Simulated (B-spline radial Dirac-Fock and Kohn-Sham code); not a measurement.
**At⁷⁸⁺: scattering cross sections and density moments**

System: At⁷⁸⁺, 1s2 2s2 2p3.

Level of theory: Dirac-Fock densities; a radial B-spline solver.

```
Sum of ⟨r⟩                          : 0.3226 bohr
Sum of ⟨r²⟩                         : 0.02141 bohr²
Sum of ⟨1/r⟩                        : 339.90 per bohr
Langevin diamagnetic susceptibility : -0.0170 × 10⁻⁶ cm³/mol
Lamb shielding (α²/3)Σ⟨1/r⟩         : 6033 ppm
```

Coherent scattering is the Thomson cross section weighted by f₀², without anomalous dispersion; incoherent scattering is Klein-Nishina weighted by S. The Lamb formula is the non-relativistic shielding expression. Electron correlation is left out. A dash stands where the photon energy is too low for the impulse approximation behind that column.

```tsv
hν (keV)	coherent (b)	incoherent (b)	incoherent per electron (b)
1	32.59	–	–
2	32.58	–	–
5	32.48	–	–
8.0478	32.29	–	–
30	28.74	–	–
50	23.63	–	–
100	12.84	–	–
1000	0.3551	1.381	0.197
```

Values without a named source are computed, but for edge energies of neutral atoms, which are taken from tables.
